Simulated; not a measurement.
Reactions of CH$_{4}$ClFO$_{2}$Sn (`C[O][Sn]([OH])([F])[Cl]`).

Gas-phase electronic energies from the program, PBE0-D4/def2-TZVP geometries. CBS: MP2 limit from def2 TZ/QZ plus the TZ coupled-cluster correction, frozen cores. This one scheme is used for every species, atoms too. For atomizations the MP2-based limit and the directly extrapolated one differ by several kJ/mol either way, and by 10 to 25 for some Ge, Se and Sn compounds, so smaller differences from it don't rank the levels. DFT in def2-TZVPP. No spin–orbit coupling; open shells (•) take unrestricted orbitals. Spin–orbit coupling would lower the free atoms: a little for C, Cl, F, O; strongly for Sn. Elements past krypton have def2 core potentials. For Br, Ga, Sn, Zr outer-core shells are correlated without core-valence functions, so the limit isn't a true one: a few kJ/mol of doubt a bond, and 10 to 20 or more in all where bonds break to atoms. Scalar relativity is left out up to krypton. Each species was taken in one conformer, which may not be the lowest.

```json
{"reaction": "`C[O][Sn]([OH])([F])[Cl]` + CH₄ → `[CH3][Sn]([OH])([F])[Cl]` + CH₃OH", "MP2/CBS(def2) (kJ/mol)": "14", "PBE-D4 (kJ/mol)": "12"}
{"reaction": "`C[O][Sn]([OH])([F])[Cl]` + HBr → `[OH][Sn]([F])([Cl])[Br]` + CH₃OH", "MP2/CBS(def2) (kJ/mol)": "-79", "PBE-D4 (kJ/mol)": "-78"}
{"reaction": "`C[O][Sn]([OH])([F])[Cl]` + H₂ → `C[O][SnH]([F])[Cl]` + H₂O", "MP2/CBS(def2) (kJ/mol)": "-1", "PBE-D4 (kJ/mol)": "-7"}
{"reaction": "`C[O][Sn]([OH])([F])[Cl]` + `O[Si](Cl)(Cl)Cl` → `[OH][Sn]([OH])([F])[Cl]` + `CO[Si](Cl)(Cl)Cl`", "MP2/CBS(def2) (kJ/mol)": "-10", "PBE-D4 (kJ/mol)": "-8"}
{"reaction": "`C[O][Sn]([OH])([F])[Cl]` + `C[N](C)[Zr]([F])([F])[F]` → `C[O][Sn]([F])([Cl])[N](C)C` + `[OH][Zr]([F])([F])[F]`", "MP2/CBS(def2) (kJ/mol)": "-52", "PBE-D4 (kJ/mol)": "-42"}
{"reaction": "`C[O][Sn]([OH])([F])[Cl]` → C• + Cl• + F• + 4 H• + 2 O• + Sn•", "MP2/CBS(def2) (kJ/mol)": "3662", "PBE-D4 (kJ/mol)": "3602"}
{"reaction": "`C[O][Sn]([OH])([F])[Cl]` → `[CH2]` (triplet) + `[OH][Sn]([OH])([F])[Cl]`", "MP2/CBS(def2) (kJ/mol)": "384", "PBE-D4 (kJ/mol)": "385"}
{"reaction": "`C[O][Sn]([OH])([F])[Cl]` → `C[O]`• + `[OH][Sn]([F])[Cl]`•", "MP2/CBS(def2) (kJ/mol)": "380", "PBE-D4 (kJ/mol)": "284"}
{"reaction": "`C[O][Sn]([OH])([F])[Cl]` + `[SiH3][O][Ga]([Br])[Br]` → `[OH][Sn]([F])([Cl])[Br]` + `C[O][Ga]([Br])[O][SiH3]`", "MP2/CBS(def2) (kJ/mol)": "-7", "PBE-D4 (kJ/mol)": "-6"}
{"reaction": "`C[O][Sn]([OH])([F])[Cl]` + `C[SiH2][NH][AlH2]` → `C[SiH2][N](C)[AlH2]` + `[OH][Sn]([OH])([F])[Cl]`", "MP2/CBS(def2) (kJ/mol)": "-16", "PBE-D4 (kJ/mol)": "-15"}
```

(1) Give the CCSD(T)/CBS values in the same order. (Best estimate.)

Largest T1 diagnostic: 0.019, for `C[O]`•.

Results:

(1) The calculation gave: 15, -75, -6, -9, -50, 3558, 376, 343, -6, -13 kJ/mol.

Wall-clock times of runs on species here (2 to 17 atoms): PBE-D4/def2-TZVPP single point (22 runs), 0.1 to 7 s each on 2 to 4 threads, plus one NVIDIA H100 GPU for 4 of the runs; PBE0-D4/def2-TZVPP single point (22 runs), 0.05 to 12 s each on 2 to 4 threads, plus one NVIDIA H100 GPU for 4 of the runs; PBE0-D4/def2-TZVP relaxation (22 runs), 0.15 s to 3.7 min each on 2 to 4 threads, plus one NVIDIA H100 GPU for 5 of the runs; CCSD(T)/def2-TZVPP single point (22 runs), 0.1 s to 16 min each on 2 to 4 threads, plus one NVIDIA H100 GPU for 5 of the runs; PBE0-D4/def2-TZVP vibrational analysis (18 runs), 0.15 s to 3.6 min each on 2 to 4 threads, plus one NVIDIA H100 GPU for 3 of the runs. They ran on various AMD EPYC, Arm Neoverse and Intel Xeon processors (where recorded). Some hosts and some GPUs were shared, and the program was a development build.
